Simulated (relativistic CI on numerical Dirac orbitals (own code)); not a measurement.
A reference radial Dirac CI calculation of U IV gave the lowest total energy -27987.04486 Ha in 38 SCF steps, from this input:

```
atom U  Z=92  charge=3  electrons=89
nucleus A=238  rms_radius_fm=5.8571
hamiltonian dirac-coulomb  breit=on  qed=on  c_scale=1
orbitals kli  potential=per-configuration
slater_scale 1
correlation none
mixing on
grid step=0.0125 r_max=64.9
scf mixing=0.4 start=green max_iterations=150 tolerance=2e-08 node_fill=0.05
configurations
  [Rn] 5f3
  [Rn] 5f2 6d
  [Rn] 5f 6d2
end
```

One setting was then changed, and the output read:

```
SCF 1: [Rn] 5f3
 iter      energy (Ha)   residual   last orbital (Ha)
    1    -27992.510467   3.36e+00     -3.01876
    2    -28045.357315   1.16e+00     -2.01371
    3    -28050.491651   3.45e-01     -1.77480
    4    -28050.889208   1.02e-01     -1.82802
    5    -28050.919697   1.93e-02     -1.79805
    6    -28050.919992   2.27e-03     -1.78932
    7    -28050.920205   2.85e-04     -1.79031
    8    -28050.920288   1.07e-04     -1.79058
    9    -28050.920267   3.52e-06     -1.79056
   10    -28050.920267   1.74e-06     -1.79056
   11    -28050.920266   6.01e-08     -1.79056
   12    -28050.920266   2.52e-09     -1.79056
SCF 2: [Rn] 5f2 6d
 iter      energy (Ha)   residual   last orbital (Ha)
    1    -27995.056292   3.27e+00     -1.72224
    2    -28045.183949   1.16e+00     -1.12106
    3    -28050.442663   3.34e-01     -0.97969
    4    -28050.790928   1.46e-01     -1.02380
    5    -28050.828355   3.81e-02     -1.00315
    6    -28050.827492   3.78e-03     -0.99037
    7    -28050.828048   1.49e-03     -0.99128
    8    -28050.828394   2.42e-04     -0.99176
    9    -28050.828355   2.90e-05     -0.99166
   10    -28050.828360   3.17e-06     -0.99167
   11    -28050.828359   1.37e-07     -0.99167
   12    -28050.828359   4.69e-08     -0.99167
   13    -28050.828359   5.39e-10     -0.99167
SCF 3: [Rn] 5f 6d2
 iter      energy (Ha)   residual   last orbital (Ha)
    1    -27997.352344   3.17e+00     -1.72224
    2    -28044.935328   1.17e+00     -1.14805
    3    -28050.287888   3.29e-01     -1.01625
    4    -28050.616849   1.21e-01     -1.06804
    5    -28050.639505   3.76e-02     -1.05066
    6    -28050.638745   4.38e-03     -1.03773
    7    -28050.639576   4.67e-04     -1.03943
    8    -28050.639660   1.52e-04     -1.03950
    9    -28050.639639   4.82e-05     -1.03943
   10    -28050.639645   4.32e-06     -1.03945
   11    -28050.639645   3.73e-07     -1.03945
   12    -28050.639645   1.51e-07     -1.03945
   13    -28050.639645   1.09e-09     -1.03945
orbital energies (Ha): 5p3/2 -8.0876  5d3/2 -4.7992  5d5/2 -4.5086  6s -2.7735  6p1/2 -2.1227  6p3/2 -1.7906  5f5/2 -1.1544  5f7/2 -1.1234
configuration averages (Ha): Dirac-Coulomb, Breit, QED
  5f3                         -28050.920266   37.564284   26.432256
  5f2 6d                      -28050.828359   37.567887   26.432945
  5f 6d2                      -28050.639645   37.571963   26.433719
levels: no., configuration, term, J, E (cm-1), weight
   1 5f3                    4I*  9/2              0.0  0.90
   2 5f3                    4I*  11/2          3987.7  0.96
   3 5f3                    4I*  13/2          7895.7  0.97
   4 5f3                    4I*  15/2         11672.4  0.94
   5 5f3                    4F*  3/2          11776.3  0.77
   6 5f3                    2H*  9/2          12807.9  0.51
   7 5f3                    4F*  5/2          14286.3  0.89
   8 5f3                    4S*  3/2          15519.2  0.77
   9 5f3                    4F*  7/2          15687.5  0.63
  10 5f3                    4G*  5/2          18206.5  0.90
  11 5f3                    4F*  9/2          18467.1  0.65
  12 5f3                    4G*  7/2          19148.6  0.39
  13 5f3                    2H*  11/2         19151.7  0.84
  14 5f3                    4G*  7/2          22113.5  0.53
lowest total energy -27987.062208 Ha
end: converged
```

Q: Which setting was changed?
A. Slater scale
B. QED terms
C. configuration list
D. Breit term

A: A. The Slater scale 1.2.
